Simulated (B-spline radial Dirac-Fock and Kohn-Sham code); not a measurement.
# Diagram lines of Lr²⁸⁺

System: the Lr²⁸⁺ ion, [Xe] 4f14 5d7.

Method: relaxed Dirac-Fock hole states (ΔSCF) with Breit and QED corrections and a finite nucleus. Computed with an atomic code on a B-spline grid. A line energy is the difference of two single-hole energies; the list is a selection of electric-dipole transitions between resolved j subshells. No correlation.

```tsv
line	energy (eV)	wavelength (Å)
K-O3	152743.4	0.081172
K-O2	152609.0	0.081243
Kβ2' (K-N3)	151460.6	0.081859
Kβ2'' (K-N2)	151008.4	0.082104
Kβ1 (K-M3)	147091.6	0.084290
Kβ3 (K-M2)	145478.1	0.085225
Kα1 (K-L3)	130598.3	0.094936
Kα2 (K-L2)	123853.8	0.10011
Lγ4 (L1-O3)	29879.2	0.41495
L1-O2	29744.8	0.41683
L2-O1	28659.3	0.43261
Lγ3 (L1-N3)	28596.4	0.43357
Lγ2 (L1-N2)	28144.2	0.44053
Lγ5 (L2-N1)	26942.5	0.46018
Lβ3 (L1-M3)	24227.4	0.51175
Lβ4 (L1-M2)	22613.8	0.54827
Lβ7 (L3-O1)	21914.8	0.56576
Lβ2 (L3-N5)	21272.2	0.58285
Lη (L2-M1)	21171.7	0.58561
Lβ6 (L3-N1)	20198.1	0.61384
Lα1 (L3-M5)	17482.9	0.70917
Lℓ (L3-M1)	14427.2	0.85938
M1-O3	7718.0	1.6064
M1-O2	7583.5	1.6349
M2-O1	7035.0	1.7624
M1-N3	6435.2	1.9267
M1-N2	5982.9	2.0723
M3-O1	5421.4	2.2869
M2-N1	5318.3	2.3313
Mγ (M3-N5)	4778.9	2.5944
```
